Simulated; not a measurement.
All-electron atom: Cm76+ in [Ar] 3d2. All-electron calculation, Dirac Kohn-Sham, PBE, spin-unpolarised, spherical densities, finite nucleus; open shells fill j = l - 1/2 first; Fermi nuclear charge, rms radius 5.8153 fm. Program: a radial shooting solver on a logarithmic mesh with Libxc functionals.

Unscreened Slater integrals over Kohn-Sham orbitals (hartree). Large and small components are both included. Empty in this configuration: 3d5/2.

\begin{tabular}{lr}
integral & value \\ \hline
F0(3d3/2,3d3/2) & 7.6512 \\
F2(3d3/2,3d3/2) & 3.9151 \\
F0(3d3/2,3p3/2) & 6.9038 \\
F2(3d3/2,3p3/2) & 3.2006 \\
G1(3d3/2,3p3/2) & 3.1753 \\
G3(3d3/2,3p3/2) & 2.1583 \\
F0(3d3/2,3p1/2) & 7.4217 \\
G1(3d3/2,3p1/2) & 4.0437 \\
F0(3d3/2,3s1/2) & 7.1265 \\
G2(3d3/2,3s1/2) & 2.8133 \\
F0(3d3/2,3d5/2) & 7.4945 \\
F2(3d3/2,3d5/2) & 3.8600 \\
G2(3d3/2,3d5/2) & 3.7213 \\
G4(3d3/2,3d5/2) & 2.4103 \\
F0(3p3/2,3p3/2) & 6.4790 \\
F2(3p3/2,3p3/2) & 3.1908 \\
F0(3p3/2,3p1/2) & 6.8685 \\
G2(3p3/2,3p1/2) & 3.1173 \\
F0(3p3/2,3s1/2) & 6.6417 \\
G1(3p3/2,3s1/2) & 4.2407 \\
F0(3p3/2,3d5/2) & 6.7907 \\
F2(3p3/2,3d5/2) & 3.2233 \\
G1(3p3/2,3d5/2) & 3.2920 \\
G3(3p3/2,3d5/2) & 2.2400 \\
F0(3p1/2,3p1/2) & 7.3797 \\
F0(3p1/2,3s1/2) & 7.0755 \\
G1(3p1/2,3s1/2) & 4.2746 \\
F0(3p1/2,3d5/2) & 7.2784 \\
G3(3p1/2,3d5/2) & 2.6060 \\
F0(3s1/2,3s1/2) & 6.8388 \\
F0(3s1/2,3d5/2) & 7.0044 \\
G2(3s1/2,3d5/2) & 2.8752 \\
F0(3d5/2,3d5/2) & 7.3508 \\
F2(3d5/2,3d5/2) & 3.8205 \\
F4(3d5/2,3d5/2) & 2.4767 \\
\end{tabular}

Run time: the run behind this took 0.06 s (wall time) on one thread (processor not recorded).
